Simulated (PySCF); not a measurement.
**Telling isomers of C₆H₁₃N₃Si apart by NMR**

Method: NMR shieldings at PBE0/pcSseg-1/GIAO, GFN2-xTB structure, in PySCF 2.14.0 with density-fitted response routines (one averaged value for each set of equivalent atoms, one computed conformer, relativity neglected, no solvent).

Chemical shifts δ = σref − σ; $^{1}$H (31.72 ppm) and $^{13}$C (186.93 ppm) against TMS, all at this level. Where no couplings were computed, multiplicities follow the n + 1 count of equivalent neighbours, and m marks all less simple cases (inequivalent or close neighbours, rings, F or P nearby). Shifts are as computed. Against solution values, carbons near 30 ppm lie about +3 ppm off and those near 130 ppm about +5 ppm. Of 1211 compounds with measured shifts, 218 miss one by over three times the rms of a fit or turn the order of signals round; such compounds aren't used in these exercises.

(1) Tabulate the signals of `Cc1nnn([SiH](C)C)c1C`, `CCc1cnn([SiH](C)C)n1`, `Cc1nnc([SiH3])n1C(C)C`, `Cc1nnn(C(C)C)c1[SiH3]`, `CCc1ncn([SiH](C)C)n1` and their relative energies.

(2) What is the quickest way to tell CCc1cnn([SiH](C)C)n1 from Cc1nnc([SiH3])n1C(C)C?

(3) What is the quickest way to tell Cc1nnc([SiH3])n1C(C)C from CCc1ncn([SiH](C)C)n1?

(4) What is the quickest way to tell Cc1nnn(C(C)C)c1[SiH3] from CCc1ncn([SiH](C)C)n1?

## Answers

(1) 
| SMILES | carbon types | δC | δH | E rel. (kcal/mol) |
| --- | --- | --- | --- | --- |
| Cc1nnn([SiH](C)C)c1C | 2×C 4×CH3 | 145.1, 140.6, 12.2, 10.2, -2.0 | 5.45 (sept, 1H), 2.54 (s, 3H), 2.45 (s, 3H), 0.59 (d, 6H) | 16.4 |
| CCc1cnn([SiH](C)C)n1 | 1×C 1×CH 1×CH2 3×CH3 | 157.9, 139.9, 23.8, 20.1, -1.1 | 7.73 (s, 1H), 5.58 (sept, 1H), 2.88 (q, 2H), 1.24 (t, 3H), 0.48 (d, 6H) | 15.7 |
| Cc1nnc([SiH3])n1C(C)C | 2×C 1×CH 3×CH3 | 154.0, 151.8, 51.0, 24.0, 16.1 | 4.57 (s, 3H), 4.36 (sept, 1H), 2.66 (s, 3H), 1.52 (d, 6H) | 38.7 |
| Cc1nnn(C(C)C)c1[SiH3] | 2×C 1×CH 3×CH3 | 154.5, 124.1, 55.0, 26.2, 14.6 | 4.47 (s, 3H), 4.28 (sept, 1H), 2.61 (s, 3H), 1.71 (d, 6H) | 45.9 |
| CCc1ncn([SiH](C)C)n1 | 1×C 1×CH 1×CH2 3×CH3 | 175.1, 154.0, 26.7, 18.3, -0.7 | 7.95 (s, 1H), 5.32 (sept, 1H), 2.92 (q, 2H), 1.33 (t, 3H), 0.50 (d, 6H) | 0.0 |

Energies are electronic energies at PBE0/pcSseg-1 on these geometries, without zero-point or thermal terms, each for the one conformer computed, which needn't be the lowest.

(2) Both give the same number of carbon signals, but DEPT or the intensities differ. The first has an aromatic CH next to a ring nitrogen at 139.9 ppm, the second an sp3 CH bonded to N at 51.0 ppm. Their most deshielded carbons lie at 157.9 and 154.0 ppm. In the proton spectra the most deshielded non-exchanging signals are 7.73 (s, 1H) and 4.57 (s, 3H).

(3) Both give the same number of carbon signals, but DEPT or the intensities differ. The first has an sp3 CH bonded to N at 51.0 ppm, the second an aromatic CH between two ring heteroatoms at 154.0 ppm. Their most deshielded carbons lie at 154.0 and 175.1 ppm. In the proton spectra the most deshielded non-exchanging signals are 4.57 (s, 3H) and 7.95 (s, 1H).

(4) Both give the same number of carbon signals, but DEPT or the intensities differ. The first has an sp3 CH bonded to N at 55.0 ppm, the second an aromatic CH between two ring heteroatoms at 154.0 ppm. Their most deshielded carbons lie at 154.5 and 175.1 ppm. In the proton spectra the most deshielded non-exchanging signals are 4.47 (s, 3H) and 7.95 (s, 1H).

Timing: 5 timed runs behind this (PBE0/pcSseg-1 NMR shielding; inputs of 23 atoms) needed 28 s to 2.7 min of wall time each (median 71 s), on one thread of various AMD EPYC and Arm Neoverse processors (where recorded). Some hosts were shared with other jobs, which can slow a run.
